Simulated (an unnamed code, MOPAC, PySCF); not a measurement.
Constitutional and geometric isomers with formula C2H6BN. Gas-phase values, no solvent. One relaxed conformer stands for each flexible species; it need not be the lowest. Strings in code marks are SMILES.

Quantity: electronic energy of isomers of C2H6BN relative to `C=CBN` (C–C–B–N torsion 180°), in eV. The restricted reference of `BCN=C` is unstable towards unrestricted orbitals. Semi-empirical values (MOPAC) are differences of heats of formation.

Level 1: B3LYP-D3(BJ)/def2-TZVP (PySCF)
Level 2: HF/6-31G* // B3LYP-D3(BJ)/def2-TZVP (PySCF)
Level 3: HF/cc-pVTZ // B3LYP-D3(BJ)/def2-TZVP (unnamed code)
Level 4: PM7 // B3LYP-D3(BJ)/def2-TZVP (MOPAC)

```csv
species,level 1,level 2,level 3,level 4
`[H]/B=C/NC`,3.28,3.37,3.43,2.62
`B1CCN1`,0.71,0.60,0.80,0.365
`B=NCC`,0.63,0.54,0.79,-0.52
`BCN=C`,2.36,2.08,2.31,2.03
`[H]/B=C(\C)N`,3.02,3.16,3.19,2.18
`C=BNC`,1.15,1.30,1.28,0.52
`[H]/N=C(\B)C`,2.02,1.90,2.06,1.82
`C=BCN`,2.47,2.69,2.60,2.31
```
